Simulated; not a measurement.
Species: Th42+. Configuration: [Kr] 4d10 4f2. Calculated with a radial shooting solver on a logarithmic mesh with Libxc functionals: Dirac Kohn-Sham, relativistic LDA (MacDonald-Vosko exchange, VWN5 correlation), spin-unpolarised, spherical densities, finite nucleus; open shells fill j = l - 1/2 first; Fermi nuclear charge, rms radius 5.7848 fm.

X-ray form factor f0, the Fourier transform of the density (f0(0) = 48):

sin(theta)/lambda (1/angstrom),f0 (electrons)
0.05,47.946
0.1,47.784
0.15,47.515
0.2,47.143
0.25,46.672
0.3,46.106
0.4,44.712
0.5,43.017
0.6,41.082
0.8,36.769
1,32.298
1.25,27.136
1.5,22.895
2,17.389

The calculation behind this took 0.12 s of wall time on one thread (processor not recorded).
